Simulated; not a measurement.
Someone meant to run the program with PBE/def2-SVP on Cl₆In₂, singlet, geometry from GFN2-xTB (such geometries of metal compounds can be far from the true shape) (core potentials on In).

Here is a job for the program.
Input:
```yaml
crystal:
  periodic: [false, false, false]
  atoms:
    - {symbol: In, position_ang: [1.79213589, -0.01152494, -0.00829581]}
    - {symbol: In, position_ang: [-1.79213589, 0.01152494, 0.00829581]}
    - {symbol: Cl, position_ang: [0.01119462, 1.74632090, -0.00771055]}
    - {symbol: Cl, position_ang: [2.77807937, -0.00877940, 2.04497948]}
    - {symbol: Cl, position_ang: [2.75891222, -0.02682813, -2.07061025]}
    - {symbol: Cl, position_ang: [-0.01119462, -1.74632090, 0.00771055]}
    - {symbol: Cl, position_ang: [-2.75891222, 0.02682813, 2.07061025]}
    - {symbol: Cl, position_ang: [-2.77807937, 0.00877940, -2.04497948]}
basis:
  gaussian:
    orbitals: def2-SVP
hamiltonian:
  xc: pbe
total_charge: 1
```

The log (banner, timings and long lists left out):

```
Functional definition: PBE
1802 factors; their error is unknown
mean field evaluation 1: about -85425.1644 eV, gradient 3.5e1 eV
mean field evaluation 2: about -85421.6454 eV, gradient 5.0e1 eV
mean field evaluation 4: about -85426.8291 eV, gradient 1.3e1 eV
mean field evaluation 8: about -85428.0468 eV, gradient 8.1e0 eV
mean field evaluation 16: about -85428.1622 eV, gradient 2.5e-5 eV
mean field evaluation 32: about -85373.4620 eV, gradient 1.0e2 eV
mean field evaluation 64: about -85428.1551 eV, gradient 2.1e-3 eV
mean field evaluation 96: about -85428.1219 eV, gradient 3.7e-1 eV
mean field evaluation 128: about -85428.1044 eV, gradient 2.3e-1 eV
mean field evaluation 160: about -85428.0472 eV, gradient 2.1e-2 eV
mean field evaluation 192: about -85428.2155 eV, gradient 1.7e0 eV
mean field evaluation 224: about -85427.5533 eV, gradient 8.9e0 eV
mean field -85428.16224133 eV, -3139.4270570808 hartree, gradient 2.3e-6 eV, S^2 0.750000; 18 other end points of the search recorded, 0 dependent functions left out
reference -85428.16230545 eV, -3139.4270594372 hartree; 72, 71 occupied and 88, 89 virtual orbitals, 1802 factors
Total energy: -85428.16230545 eV, -3139.4270594372 hartree
```

Task: Find the mistake and give the fix.

Result: The charge was typed as 1. The run ends without an error, but with the wrong result: -3139.42706 Eh against -3139.79953 Eh for the correct input (233.7 kcal/mol). Signs: <S^2> 0.75 in place of 0.00. Mend: total_charge 0.
```diff
   xc: pbe
-total_charge: 1
```
